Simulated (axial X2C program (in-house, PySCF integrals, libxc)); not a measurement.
## TsCl: cheaper levels and CCSD(T), with spin–orbit coupling

Calculated with an in-house all-electron X2C program for linear molecules (integrals from PySCF). Two-component (2c) means X2C with spin–orbit coupling and atomic mean-field two-electron Coulomb and Gaunt terms. Basis: Ts dyall-cv3z [14s16p11d8f1g], Cl dyall-av3z [9s8p3d2f] (cores contracted in-house); Gaussian nuclei, density fitting, unrestricted open shells. Masses: Ts 294 u (mass number), Cl 34.969 u.

State: Ω = 0 (closed shell); fragments Ts + Cl.

```
level  Re (Å)  ωe (cm⁻¹)  De (eV)
 PBE0   2.670      280.1     2.49
   HF   2.710      273.9     1.18
  MP2   2.647      294.5     2.42
 CCSD   2.676      283.7     2.26
 BP86   2.700      264.5     2.63
```

Correlated methods: 24 electrons correlated (number of frozen shells: Ts 6 s, 5 p, 3 d, 2 f; Cl 2 s, 1 p), 244 virtual spin orbitals or spinors in MP2, 104 natural virtuals in coupled cluster.

CCSD(T), same Hamiltonian and basis:

Re = 2.675 Å, ωe = 283.1 cm⁻¹; T1 = 0.011 (Lee–Taylor normalisation).

Question: Give the differences from CCSD(T) in the columns below.

Answer: 

```json
{"level": "PBE0", "ΔRe (Å)": "-0.005", "Δωe (cm⁻¹)": "-3.0"}
{"level": "HF", "ΔRe (Å)": "0.035", "Δωe (cm⁻¹)": "-9.2"}
{"level": "MP2", "ΔRe (Å)": "-0.028", "Δωe (cm⁻¹)": "11.4"}
{"level": "CCSD", "ΔRe (Å)": "0.001", "Δωe (cm⁻¹)": "0.6"}
{"level": "BP86", "ΔRe (Å)": "0.025", "Δωe (cm⁻¹)": "-18.6"}
```

The state is a single determinant with fixed occupations, the lowest that a limited PBE0 search found. Closed shells are restricted here (equal orbitals for both partners); the stretched side of such a curve lies too high. De is counted from the lowest determinant-based energies of the atoms at the same level, without counterpoise correction. De is not given where an atomic determinant may have missed its ground term or J level, or where the truncated virtual space spoils (T). CCSD and (T) use frozen natural virtuals with an MP2 correction for the truncation; (T) itself is uncorrected, so its De runs slightly low. In 2c an atomic determinant is not the ground J level, so De misses part of the atomic spin–orbit lowering. This holds for PBE0, BP86. The functionals have no current-density term, which raises determinants with orbital currents, atoms included.

Run times: 5 timed runs behind this (inputs of 2 atoms) took 4.5 s to 4.9 min of wall time each (median 9.4 s), on one thread of Intel Xeon at 2.3 GHz. The hosts were shared, so the times are rough.
